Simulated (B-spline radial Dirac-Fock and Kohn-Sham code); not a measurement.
## Magnetic form factor of the 3d shell of Lr⁸⁰⁺

System: Lr⁸⁰⁺, configuration [Ar] 3d5.

Method: configuration-average Dirac-Fock orbitals. Computed with a B-spline atomic structure program. ⟨j_K⟩ is the integral of the 3d radial density with the spherical Bessel function j_K(4πsr), s = sin θ/λ.

| s (Å⁻¹) | ⟨j0⟩ | ⟨j2⟩ | ⟨j4⟩ |
| --- | --- | --- | --- |
| 0 | 1.0000 | 0.0000 | 0.0000 |
| 0.05 | 0.9997 | 0.0001 | 0.0000 |
| 0.1 | 0.9989 | 0.0004 | 0.0000 |
| 0.15 | 0.9976 | 0.0010 | 0.0000 |
| 0.2 | 0.9957 | 0.0017 | 0.0000 |
| 0.25 | 0.9932 | 0.0027 | 0.0000 |
| 0.3 | 0.9903 | 0.0039 | 0.0000 |
| 0.35 | 0.9868 | 0.0053 | 0.0000 |
| 0.4 | 0.9827 | 0.0069 | 0.0000 |
| 0.45 | 0.9782 | 0.0087 | 0.0000 |
| 0.5 | 0.9732 | 0.0107 | 0.0000 |
| 0.6 | 0.9616 | 0.0152 | 0.0001 |
| 0.7 | 0.9481 | 0.0205 | 0.0002 |
| 0.8 | 0.9327 | 0.0265 | 0.0003 |
| 0.9 | 0.9156 | 0.0331 | 0.0005 |
| 1 | 0.8969 | 0.0403 | 0.0007 |
| 1.1 | 0.8766 | 0.0480 | 0.0010 |
| 1.2 | 0.8549 | 0.0561 | 0.0014 |
| 1.4 | 0.8079 | 0.0734 | 0.0025 |
| 1.6 | 0.7568 | 0.0916 | 0.0041 |

Radial moments of the shell: ⟨r²⟩ = 0.01477, ⟨r⁴⟩ = 0.0003654, ⟨r⁶⟩ = 1.361e-05 in powers of bohr.
